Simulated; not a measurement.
Ar V, configuration [Ne] 3s2 3p2. Calculated with a radial shooting solver on a logarithmic mesh with Libxc functionals: scalar-relativistic Kohn-Sham, PBEsol, spin-polarised, spherical densities, finite nucleus; open shells are filled with parallel spins first; Fermi nuclear charge, rms radius 3.4274 fm.

Local quantities along the radius. ELF = 1/(1 + alpha^2) is the electron localisation function; alpha = (tau - tau_W)/tau_unif compares the Pauli kinetic energy density with that of the uniform gas (summed over spins); -r V(r) is the screened charge that the Kohn-Sham potential of spin up presents (atomic units). tau is taken from the large components.

r (bohr)    ELF    alpha  -r V(r)
0.003556  1.000  0.01163    17.83
0.004521  1.000  0.01204    17.78
0.005701  1.000  0.01263    17.72
0.007247  1.000  0.01353    17.64
0.009213  1.000  0.01482    17.53
0.01171   1.000  0.01671    17.40
0.01489   1.000  0.01950    17.23
0.01878   0.999  0.02362    17.03
0.02387   0.999  0.03042    16.77
0.03035   0.998  0.04201    16.44
0.03858   0.996  0.06333    16.05
0.04904   0.989   0.1062    15.57
0.06234   0.961   0.2014    15.02
0.07862   0.851   0.4177    14.39
0.09995   0.541   0.9212    13.64
0.1271    0.270    1.644    12.79
0.1615    0.267    1.655    11.88
0.2053    0.511   0.9784    10.93
0.259     0.760   0.5612    9.968
0.3292    0.856   0.4095    8.966
0.4185    0.841   0.4356    8.026
0.532     0.590   0.8344    7.176
0.6763    0.148    2.403    6.417
0.8529    0.186    2.093    5.929
1.084     0.727   0.6128    5.554
1.378     0.892   0.3486    5.203
1.752     0.835   0.4448    4.860
2.228     0.543   0.9171    4.535
2.809     0.115    2.771    4.416
3.571     0.005    14.11    4.250
4.54      0.000    131.4    4.089

On this mesh the ELF has minima near r = 0.14, 0.76 bohr, which separate the shells, and maxima near 0.37 (0.86), 1.4 (0.89).

Timing: the run behind this took 0.13 s on one thread (processor not recorded).
